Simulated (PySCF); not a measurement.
**Which functional comes closest?**

Molecule: SMILES Oc1cccnc1, C₅H₅NO.

Atoms are numbered as in `[OH:1][c:2]1[cH:3][cH:4][cH:5][n:6][cH:7]1`; H(Xn) means a hydrogen on atom n.

Geometry PBE0-D3(BJ)/def2-SVP throughout; GIAO in PySCF 2.14.0 with density-fitted response routines, gas phase, one conformer, non-relativistic; equivalent atoms averaged; basis pcSseg-1.

Reference values (estimated from measurements, as parent shift plus tabulated substituent increments; solution, not stated per compound (mostly CDCl3 or CCl4); Pretsch, Buehlmann, Badertscher, Structure Determination of Organic Compounds, 4th ed. (2009)): δ(C7) = 139.1 ppm, δ(C2) = 155.0 ppm, δ(C3) = 123.5 ppm, δ(C4) = 124.9 ppm, δ(C5) = 141.2 ppm. Computed shifts are taken against TMS, calculated as an isolated molecule at each level.

How do the functionals LDA, BLYP, OPBE, B3LYP, PBE0, WP04, B97-2, CAM-B3LYP, LC-wPBE perform against the reference? Times are CPU seconds on shared hosts with different chips, so compare them loosely.

## Answers


| functional | kind | C7 | C2 | C3 | C4 | C5 | mean abs. error C | core-s |
| --- | --- | --- | --- | --- | --- | --- | --- | --- |
| LDA | LDA | 142.5 | 161.0 | 126.9 | 132.0 | 149.9 | 5.7 | 22 |
| BLYP | GGA | 137.9 | 157.4 | 122.2 | 127.3 | 144.9 | 2.2 | 16 |
| OPBE | GGA | 131.9 | 147.6 | 116.7 | 121.4 | 138.2 | 5.6 | 29 |
| B3LYP | global hybrid | 140.0 | 159.2 | 125.7 | 129.7 | 147.4 | 3.7 | 11 |
| PBE0 | global hybrid | 139.7 | 157.4 | 125.5 | 129.3 | 147.0 | 3.0 | 13 |
| WP04 | global hybrid | 140.2 | 158.3 | 126.3 | 128.9 | 147.6 | 3.5 | 19 |
| B97-2 | global hybrid | 136.8 | 154.3 | 122.6 | 126.3 | 143.9 | 1.6 | 18 |
| CAM-B3LYP | range-separated hybrid | 142.7 | 162.3 | 129.4 | 133.1 | 150.6 | 6.9 | 24 |
| LC-wPBE | range-separated hybrid | 144.3 | 162.7 | 132.1 | 135.2 | 152.3 | 8.6 | 34 |

For $^{13}$C the closest is B97-2 (1.6 ppm) and the furthest LC-wPBE (8.6 ppm). One molecule is a small sample, and vibrational and solvent effects are absent from the calculation.
